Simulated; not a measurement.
A structure relaxed at PBE-D4/def2-SVP, charge 0, quintet:

```tsv
atom	x (Å)	y (Å)	z (Å)
Br1	-0.2396	3.3669	0.8550
Br2	-3.1035	1.7345	-0.6194
Br3	-1.5812	0.8954	2.9763
C4	-1.3649	-1.3580	-1.1568
C5	-2.2072	-2.6253	-1.1847
C6	-3.4007	-2.2142	-0.3131
C7	-2.7394	-1.4193	0.8062
C8	0.9695	-1.3067	1.7111
C9	2.1172	-1.4915	2.7009
C10	2.1465	-0.1197	3.3864
C11	1.8874	0.8201	2.2140
C12	1.6633	1.1187	-1.3019
C13	2.1064	1.6171	-2.6724
C14	1.0167	2.6502	-2.9805
C15	-0.2372	1.9563	-2.4588
Mn16	-1.0295	1.1511	0.6026
O17	-1.5284	-0.8438	0.1989
O18	1.0263	0.0814	1.3041
O19	0.2117	1.1247	-1.3438
H20	-0.2822	-1.5062	-1.3287
H21	-1.7516	-0.5945	-1.8643
H22	-2.4913	-2.9110	-2.2164
H23	-1.6566	-3.4758	-0.7299
H24	-4.0818	-1.5521	-0.8860
H25	-3.9853	-3.0717	0.0727
H26	-3.3541	-0.5862	1.1936
H27	-2.4031	-2.0494	1.6552
H28	1.0492	-1.9412	0.8042
H29	-0.0126	-1.4914	2.1972
H30	1.9382	-2.3330	3.3988
H31	3.0729	-1.6849	2.1688
H32	1.3159	-0.0376	4.1169
H33	3.0992	0.0993	3.9066
H34	1.3700	1.7578	2.4937
H35	2.8268	1.0759	1.6719
H36	1.9965	0.0950	-1.0472
H37	1.9951	1.8107	-0.4978
H38	3.1299	2.0404	-2.6533
H39	2.0897	0.7934	-3.4172
H40	1.1976	3.5819	-2.4056
H41	0.9384	2.9131	-4.0533
H42	-1.0185	2.6443	-2.0846
H43	-0.6954	1.2853	-3.2190
```

(1) Give its formula, name or SMILES.

(2) Summarise the bond lengths by kind (pairs closer than 1.2 times the sum of covalent radii, bridged metal pairs left out).

Answers

(1) fac-MnBr3(THF)3 (C12H24Br3MnO3).

(2) 9 × C–C 1.52 to 1.53 Å; 6 × C–O 1.45 to 1.47 Å; 3 × Br–Mn 2.37 to 2.48 Å; 3 × Mn–O 2.10 to 2.42 Å; 24 × C–H 1.11 Å. The metal has 6 neighbours: Br 2.37 Å, Br 2.48 Å, Br 2.45 Å, O 2.10 Å, O 2.42 Å, O 2.31 Å.

Single mean-field runs in def2-SVP are fitted with def2-universal-jkfit. Another isomer (quintet) lies 0.37 eV lower at PBE0-D4/def2-TZVP; other spin states weren't run for this one.

Timing: the PBE-D4/def2-SVP relaxation behind this (43 atoms in its input) took 54 s (wall time) on one NVIDIA H100 GPU, with 4 threads of AMD EPYC 7R13. Launch command: `dft run in.yaml --threads 4 --pin off --events-out ev --progress --plain --max-ram 66560MiB --backend cuda --devices 0, --max-vram 37GiB`. The host and GPU were shared, so the time is rough. The program was a development build.
